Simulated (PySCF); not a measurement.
## Spinor energies of Md (mendelevium, neutral)

Start: [Rn] 5f13 7s2; 5f5/2 filled at m_j = -3/2, -1/2, +1/2, +3/2, +5/2; 5f7/2 filled at m_j = -7/2, -5/2, -3/2, -1/2, +1/2, +3/2, +5/2, +7/2. Calculated with PySCF 2.14 in dyall-v2z (26s23p17d12f2g, 282 functions): generalised Hartree-Fock with the X2C-1e Hamiltonian and a Gaussian nucleus; one run each with spin-orbit coupling (SO) screened by Boettger's factors, then bare. This is a chosen level, not necessarily the ground level.

| spinor shell | electrons | ε, screened SO (eV) | ε, bare SO (eV) | weight of nominal j (bare SO) | rms radius, bare SO (bohr) |
| --- | --- | --- | --- | --- | --- |
| 1s1/2 | 2 | -146397.1 | -146389.2 | 1.000 | 0.0131 |
| 2s1/2 | 2 | -28575.7 | -28573.0 | 1.000 | 0.0534 |
| 2p1/2 | 2 | -27628.4 | -27763.2 | 1.000 | 0.0441 |
| 2p3/2 | 4 | -21478.5 | -21449.6 | 1.000 | 0.0552 |
| 3s1/2 | 2 | -7515.8 | -7514.9 | 1.000 | 0.137 |
| 3p1/2 | 2 | -7081.8 | -7112.8 | 1.000 | 0.129 |
| 3p3/2 | 4 | -5616.1 | -5608.9 | 1.000 | 0.150 |
| 3d3/2 | 4 | -4952.8 | -4972.5 | 1.000 | 0.130 |
| 3d5/2 | 6 | -4671.5 | -4659.4 | 1.000 | 0.136 |
| 4s1/2 | 2 | -2062.7 | -2062.4 | 1.000 | 0.292 |
| 4p1/2 | 2 | -1859.7 | -1868.2 | 1.000 | 0.289 |
| 4p3/2 | 4 | -1455.1 | -1453.1 | 1.000 | 0.330 |
| 4d3/2 | 4 | -1137.9 | -1143.0 | 1.000 | 0.324 |
| 4d5/2 | 6 | -1064.7 | -1061.7 | 1.000 | 0.337 |
| 4f5/2 | 6 | -644.39 | -648.85 | 1.000 | 0.318 |
| 4f7/2 | 8 | -624.58 | -621.30 | 1.000 | 0.325 |
| 5s1/2 | 2 | -492.16 | -492.15 | 1.000 | 0.593 |
| 5p1/2 | 2 | -405.61 | -407.96 | 1.000 | 0.611 |
| 5p3/2 | 4 | -301.45 | -300.95 | 1.000 | 0.697 |
| 5d3/2 | 4 | -172.74 | -174.01 | 0.999 | 0.764 |
| 5d5/2 | 6 | -157.77 | -157.09 | 1.000 | 0.798 |
| 6s1/2 | 2 | -73.772 | -73.808 | 1.000 | 1.32 |
| 6p1/2 | 2 | -45.385 | -45.793 | 0.999 | 1.47 |
| 6p3/2 | 4 | -28.307 | -28.267 | 0.999 | 1.79 |
| 5f5/2 | 5 | -14.638 | -15.281 | 0.993 | 1.15 |
| 5f7/2 | 8 | -12.386 | -12.008 | 0.996 | 1.22 |
| 7s1/2 | 2 | -5.621 | -5.624 | 1.000 | 4.37 |

```json
{"quantity": "E (hartree)", "screened SO": "-35768.08573", "bare SO": "-35776.77817"}
{"quantity": "M_J", "screened SO": "5/2", "bare SO": "5/2"}
{"quantity": "⟨J²⟩", "screened SO": "8.769", "bare SO": "8.766"}
{"quantity": "⟨L²⟩", "screened SO": "12.718", "bare SO": "12.768"}
{"quantity": "⟨S²⟩", "screened SO": "1.452", "bare SO": "1.503"}
```

Each row is a mean over spinors that exchange with the open shell spreads, by up to 6.683 eV (5d3/2).

Breit and QED terms are absent; they matter most for the inner s and p1/2 levels.

Densities and radii are taken from the X2C orbitals without a picture-change correction, which distorts them close to the nucleus.

Cost: of two timed runs behind this, the shorter took 62 s of wall time and the longer 68 s, on 8 threads of Arm Neoverse V2. The hosts were shared with other jobs, which can slow a run. Work shared with other runs, such as the integrals, isn't counted.
